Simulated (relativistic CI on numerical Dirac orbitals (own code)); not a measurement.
**Inner-shell lines of Sn³⁴⁺**

Calculated at this level of theory: Dirac-Coulomb-Breit CI, KLI orbitals optimised for each configuration, model QED, valence Slater integrals scaled by 0.9 (own radial code, finite nucleus).

Configurations in the expansion (outside the closed core 1s2 2s2): 2p⁶3s²3p⁴, 2p⁵3s²3p⁴3d, 2p⁵3s²3p⁴4s, 2p⁵3s²3p⁴4d, 2p⁵3s3p⁵3d, 2p⁵3s3p⁵4d, 2p⁵3s3p⁵4s. Levels of other configurations are missing.

The table holds the strongest lines. The upper levels have an inner-shell vacancy. Auger decay, open to those above the ionisation limit, is not computed, and radiative decays to configurations outside the model are missing too. Absolute energies can be off by a few tenths of a per cent, and at this charge the scaling can make term splittings too narrow, so close lines can change order. LS names give the leading component, which can be well under half, for lower levels too. Brackets number the levels in order of energy.

```csv
E (eV),Upper,Lower,A (s⁻¹),gA (s⁻¹)
3696.2,2p⁵3s²3p⁴3d ³D°2 [84],2p⁶3s²3p⁴ ³P1 [3],1.59e+14,7.96e+14
3696.4,2p⁵3s²3p⁴3d ³D°1 [45],2p⁶3s²3p⁴ ¹S0 [2],1.83e+14,5.49e+14
3696.7,2p⁵3s²3p⁴3d ³D°3 [38],2p⁶3s²3p⁴ ³P2 [1],1.92e+14,1.34e+15
3697.1,2p⁵3s²3p⁴3d ¹F°3 [88],2p⁶3s²3p⁴ ¹D2 [4],1.87e+14,1.31e+15
3699.2,2p⁵3s²3p⁴3d ³P°2 [41],2p⁶3s²3p⁴ ³P2 [1],2.12e+14,1.06e+15
3699.6,2p⁵3s²3p⁴3d ³P°2 [85],2p⁶3s²3p⁴ ³P1 [3],1.21e+14,6.04e+14
3701.4,2p⁵3s²3p⁴3d ³P°1 [86],2p⁶3s²3p⁴ ³P1 [3],2.11e+14,6.33e+14
3703.9,2p⁵3s²3p⁴3d ³D°2 [94],2p⁶3s²3p⁴ ¹D2 [4],1.19e+14,5.95e+14
3704.4,2p⁵3s²3p⁴3d ³D°1 [114],2p⁶3s²3p⁴ ³P0 [5],3.88e+14,1.16e+15
3705.9,2p⁵3s²3p⁴3d ³D°2 [95],2p⁶3s²3p⁴ ¹D2 [4],2.57e+14,1.29e+15
3707.0,2p⁵3s²3p⁴3d ¹F°3 [96],2p⁶3s²3p⁴ ¹D2 [4],1.92e+14,1.35e+15
3708.7,2p⁵3s²3p⁴3d ¹P°1 [97],2p⁶3s²3p⁴ ¹D2 [4],1.90e+14,5.69e+14
3711.5,2p⁵3s²3p⁴3d ³D°3 [48],2p⁶3s²3p⁴ ³P2 [1],9.57e+13,6.70e+14
3907.1,2p⁵3s²3p⁴3d ³P°2 [179],2p⁶3s²3p⁴ ³P2 [1],1.47e+14,7.33e+14
3909.9,2p⁵3s²3p⁴3d ³D°1 [181],2p⁶3s²3p⁴ ³P2 [1],1.88e+14,5.64e+14
3912.2,2p⁵3s²3p⁴3d ¹F°3 [229],2p⁶3s²3p⁴ ¹D2 [4],2.36e+14,1.65e+15
3914.6,2p⁵3s²3p⁴3d ³D°3 [192],2p⁶3s²3p⁴ ³P2 [1],2.23e+14,1.56e+15
3924.5,2p⁵3s²3p⁴3d ³D°1 [247],2p⁶3s²3p⁴ ³P0 [5],2.10e+14,6.30e+14
3927.4,2p⁵3s²3p⁴3d ³P°2 [238],2p⁶3s²3p⁴ ¹D2 [4],1.55e+14,7.74e+14
4655.5,2p⁵3s²3p⁴4d ³D°3 [341],2p⁶3s²3p⁴ ³P2 [1],8.84e+13,6.19e+14
```

Timing: the run behind this took 1.4 s of wall time on one thread (processor not recorded).
